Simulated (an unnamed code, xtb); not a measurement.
One start, two levels: C3H9OSi (intended: SMILES [CH2][Si](C)(C)O), torsions set: C3-Si2-C4-H11 = 180 deg, C3-Si2-O5-H14 = 120 deg.

```xyz
14

C     -1.9315     0.1380    -0.4036
Si    -0.2096     0.1166     0.2693
C      0.3850    -1.6965     0.4444
C      1.0246     1.0548    -0.8362
O     -0.1103     0.8968     1.7068
H     -2.7759     0.5125     0.1458
H     -2.1724    -0.2311    -1.3853
H     -0.2666    -2.2718     1.0958
H      1.3866    -1.7343     0.8621
H      0.4079    -2.1939    -0.5184
H      0.7228     2.0894    -0.9609
H      1.0865     0.6051    -1.8212
H      2.0173     1.0440    -0.3993
H      0.4362     1.6704     1.8009
```
Charge 0, spin multiplicity 2.

With GFN2-xTB as run in xtb 6.7.1 the first stationary point (minimum) lies 1.60 kcal/mol below the start; the intended bonds are there; point group C1.

**Question.** What does PBE0/def2-TZVP, unrestricted (unnamed code) give from the same start?

**Answer.** The same connectivity: the first stationary point (minimum) lies 3.13 kcal/mol below the start; the intended bonds are there; point group C1.
Bond lengths (Å): C1–Si2 1.850, C1–H6 1.087, C1–H7 1.087, Si2–C3 1.864, Si2–C4 1.869, Si2–O5 1.660, C3–H8 1.092, C3–H9 1.093, C3–H10 1.093, C4–H11 1.094, C4–H12 1.094, C4–H13 1.093, O5–H14 0.958; angles (°): Si2–C1–H6 122.5, Si2–C1–H7 123.5, H6–C1–H7 114.0, C1–Si2–C3 111.6, C1–Si2–C4 108.7, C1–Si2–O5 109.9, C3–Si2–C4 111.1, C3–Si2–O5 104.3, C4–Si2–O5 111.2, Si2–C3–H8 110.8, Si2–C3–H9 110.3, Si2–C3–H10 111.3, H8–C3–H9 108.0, H8–C3–H10 108.2 (the first ones only). GFN2-xTB: This xTB method has no spin polarisation; the multiplicity only sets the occupations.
PBE0: <S²> = 0.75. Bonds are judged by distance (1.2 times the sum of covalent radii, 1.32 for bridging hydrogen, 1.5 where pieces are held stiffly; atoms across a flat four-ring of two O, N, S or halogen bridges, and doubly bridged s-block atoms, are not joined).
